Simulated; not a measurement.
Values are calculated unless marked as measured or tabulated.
Species: Ni VIII. Configuration: [Ne] 3s2 3p5 3d3 4s1 (not the ground configuration).

Level of theory: scalar-relativistic Kohn-Sham, LDA (Slater exchange, Perdew-Wang correlation), spin-polarised, spherical densities, point nucleus; open shells are filled with parallel spins first (a radial shooting solver on a logarithmic mesh with Libxc functionals).

Energy parts (eV):
part                      energy
total                 -40754.588
kinetic                41320.827
electron-nucleus      -94441.493
Hartree                13873.649
exchange-correlation   -1507.570

Orbitals (lengths in bohr, moments of r in powers of bohr):
[
 {"orbital": "1s up", "occ.": "1", "eigenvalue (eV)": "-8368.047", "<1/r>": "28.04"},
 {"orbital": "1s down", "occ.": "1", "eigenvalue (eV)": "-8367.110", "<1/r>": "28.04"},
 {"orbital": "2s up", "occ.": "1", "eigenvalue (eV)": "-1154.999", "<1/r>": "6.060"},
 {"orbital": "2s down", "occ.": "1", "eigenvalue (eV)": "-1151.216", "<1/r>": "6.071"},
 {"orbital": "2p up", "occ.": "3", "eigenvalue (eV)": "-1019.269", "<1/r>": "5.953"},
 {"orbital": "2p down", "occ.": "3", "eigenvalue (eV)": "-1016.015", "<1/r>": "5.963"},
 {"orbital": "3s up", "occ.": "1", "eigenvalue (eV)": "-266.7083", "<1/r>": "2.061"},
 {"orbital": "3s down", "occ.": "1", "eigenvalue (eV)": "-259.3347", "<1/r>": "2.047"},
 {"orbital": "3p up", "occ.": "3", "eigenvalue (eV)": "-225.9744", "<1/r>": "1.955"},
 {"orbital": "3p down", "occ.": "2", "eigenvalue (eV)": "-218.6686", "<1/r>": "1.940"},
 {"orbital": "3d up", "occ.": "3", "eigenvalue (eV)": "-160.8829", "<1/r>": "1.753"},
 {"orbital": "3d down", "occ.": "0", "eigenvalue (eV)": "-153.5045", "<1/r>": "1.740"},
 {"orbital": "4s up", "occ.": "1", "eigenvalue (eV)": "-99.8130", "<1/r>": "0.8714"},
 {"orbital": "4s down", "occ.": "0", "eigenvalue (eV)": "-95.7305", "<1/r>": "0.8584"},
 {"orbital": "4p up", "occ.": "0", "eigenvalue (eV)": "-87.1816", "<1/r>": "0.8144"},
 {"orbital": "4p down", "occ.": "0", "eigenvalue (eV)": "-83.3328", "<1/r>": "0.7986"},
 {"orbital": "4d up", "occ.": "0", "eigenvalue (eV)": "-67.9319", "<1/r>": "0.7160"},
 {"orbital": "4d down", "occ.": "0", "eigenvalue (eV)": "-64.5493", "<1/r>": "0.6959"},
 {"orbital": "4f up", "occ.": "0", "eigenvalue (eV)": "-51.7827", "<1/r>": "0.5752"},
 {"orbital": "5s up", "occ.": "0", "eigenvalue (eV)": "-51.1068", "<1/r>": "0.4833"},
 {"orbital": "5s down", "occ.": "0", "eigenvalue (eV)": "-49.7547", "<1/r>": "0.4711"},
 {"orbital": "4f down", "occ.": "0", "eigenvalue (eV)": "-48.8658", "<1/r>": "0.5487"}
]

The highest occupied level is 4s up at -99.813 eV. The configuration is held as typed, so some empty levels lie below it. Spin moment in Bohr magnetons: 5. Summed over all electrons, <r^2> = 9.050 bohr^2, which gives a Langevin (diamagnetic) susceptibility term of -7.17 x 10^-6 cm^3/mol. The density falls to 0.001 e/bohr^3 at r = 2.67 bohr.

Cost: the run behind this took 0.21 s of wall time on one thread (processor not recorded).
